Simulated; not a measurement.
Consider the ligand exchange at a B–C bond: `BCB(O)F` + `[NH2][GeH3]` → `OB(F)[NH][GeH3]` + `BC`.

Program: an electronic-structure code. Geometries: PBE0-D4/def2-TZVP. ΔE: electronic, gas phase. CBS: MP2 limit from def2 TZ/QZ plus the TZ coupled-cluster correction, frozen cores. This one scheme is used for every species. Functionals use def2-TZVPP. For Ge outer-core shells are correlated without core-valence functions, which leaves a few kJ/mol of doubt a bond. Scalar relativity is left out up to krypton. Each species was taken in one conformer, which may not be the lowest.

```json
{"species": "`BCB(O)F`", "PBE energy (Eh)": "-265.77675"}
{"species": "`[NH2][GeH3]`", "PBE energy (Eh)": "-2134.39125"}
{"species": "`OB(F)[NH][GeH3]`", "PBE energy (Eh)": "-2334.35363"}
{"species": "`BC`", "PBE energy (Eh)": "-65.84762"}
```

(1) Work out ΔE.

Largest T1 diagnostic among the species: 0.013.

Answers

(1) ΔE = (-2334.35363) + (-65.84762) − (-265.77675) − (-2134.39125) = -0.03325 Eh = -87.3 kJ/mol. CCSD(T)/CBS gives -96.3 kJ/mol.

From PBE to PBE0 (25 % exact exchange), in def2-TZVPP and without D4, ΔE moves by −5.5 kJ/mol. In def2-TZVPP, CCSD(T) changes the Hartree–Fock value by +14.8 kJ/mol (the triples alone add +2.5 kJ/mol) and MP2 changes it by +14.3 kJ/mol.

Wall-clock times of runs on species here (7 to 10 atoms): PBE0-D4/def2-TZVPP single point (4 runs), 1.3 to 3 s each; CCSD(T)/def2-TZVPP single point (4 runs), 7 s to 3.5 min each. They ran on 2 to 4 threads of Arm Neoverse V2 or Intel Xeon Platinum 8581C (where recorded). Some hosts were shared with other jobs. The program was a development build.
